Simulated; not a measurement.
Bi, 83 electrons, occupied as [Xe] 4f14 5d8 6s2 6p3 6d2 (not the ground configuration). All-electron calculation, Dirac Kohn-Sham, PBE, spin-unpolarised, spherical densities, finite nucleus; open shells are shared between the two j in proportion to 2j + 1; Fermi nuclear charge, rms radius 5.5211 fm. Program: a radial shooting solver on a logarithmic mesh with Libxc functionals.

Spin-orbit splittings of the eigenvalues, e(l+1/2) - e(l-1/2), with zeta = 2 splitting/(2l+1) and mean radii in bohr:

| shell | occ. | splitting (eV) | zeta (eV) | <r> j=l-1/2 | <r> j=l+1/2 |
|---|---|---|---|---|---|
| 2p | 6 | 2319 | 1546 | 0.05388 | 0.06293 |
| 3p | 6 | 519.3 | 346.2 | 0.1615 | 0.1780 |
| 3d | 10 | 110.1 | 44.05 | 0.1545 | 0.1595 |
| 4p | 6 | 128.0 | 85.34 | 0.3777 | 0.4124 |
| 4d | 10 | 23.90 | 9.561 | 0.4160 | 0.4270 |
| 4f | 14 | 5.500 | 1.571 | 0.4375 | 0.4436 |
| 5p | 6 | 25.22 | 16.81 | 0.8781 | 0.9629 |
| 5d | 8 | 3.295 | 1.318 | 1.160 | 1.196 |
| 6p | 3 | 3.156 | 2.104 | 2.321 | 2.597 |
| 6d | 2 | 0.1160 | 0.04642 | 5.254 | 5.514 |

The calculation behind this took 0.26 s (wall time) on one thread (processor not recorded).
